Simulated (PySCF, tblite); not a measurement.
Isomers of C6H9FOSi. Level: GFN2-xTB in tblite, geometry and Hessian alike; calculated harmonic values, unscaled, isolated species. Errors from tens to a few hundred cm⁻¹ against measured bands are possible. Modes of hydrogen on silicon can be 10 to 20 % off. One conformer each.

Electronic energies: PBE0/pcSseg-1 single points on the GFN2-xTB geometries (PySCF, gas phase).

| SMILES | electronic energy, lowest = 0 (kcal/mol) |
| --- | --- |
| C#C[C@@H]1COC[C@@H](F)[SiH2]1 | 46.6 |
| C#C[C@@H]1COC[C@H](F)[SiH2]1 | 47.2 |
| C=C[Si@@H](C#CCF)OC | 29.0 |
| C[SiH2]c1ccc(CF)o1 | 0.0 |

How do GFN2-xTB zero-point energies change the relative energies?

| SMILES | ZPE (kcal/mol) | of it from modes above 1550 cm⁻¹ | electronic (kcal/mol) | with ZPE, lowest = 0 (kcal/mol) | lowest mode (cm⁻¹) | rings |
| --- | --- | --- | --- | --- | --- | --- |
| C[SiH2]c1ccc(CF)o1 | 82.1 | 39.2 | 0.0 | 0.0 | 18i | 1 |
| C=C[Si@@H](C#CCF)OC | 81.5 | 43.1 | 29.0 | 28.4 | 15 | 0 |
| C#C[C@@H]1COC[C@@H](F)[SiH2]1 | 82.1 | 39.6 | 46.6 | 46.5 | 50 | 1 |
| C#C[C@@H]1COC[C@H](F)[SiH2]1 | 82.1 | 39.7 | 47.2 | 47.2 | 54 | 1 |

The zero-point energies span 0.6 kcal/mol, from `C=C[Si@@H](C#CCF)OC` to `C#C[C@@H]1COC[C@H](F)[SiH2]1`. Slightly imaginary modes are left out of the zero-point energy: `C[SiH2]c1ccc(CF)o1` 17.5i cm⁻¹. The order is unchanged.

And how do the electronic energies of GFN2-xTB itself compare?

`C[SiH2]c1ccc(CF)o1` 0.0; `C=C[Si@@H](C#CCF)OC` 34.0; `C#C[C@@H]1COC[C@@H](F)[SiH2]1` 40.4; `C#C[C@@H]1COC[C@H](F)[SiH2]1` 39.1 kcal/mol, lowest = 0. Against the energies above, taken from the same isomer `C[SiH2]c1ccc(CF)o1`, the largest difference is 8.1 kcal/mol.

Wall time of the runs with 18 atoms in the input, where recorded: PBE0/pcSseg-1 NMR shielding in PySCF (4 runs), 36 s to 2.1 min each. They ran on one thread of Arm Neoverse N1 or Intel Xeon at 2.5 GHz (where recorded). Each time covers all that its run computed. Some hosts were shared with other jobs, which can slow a run.
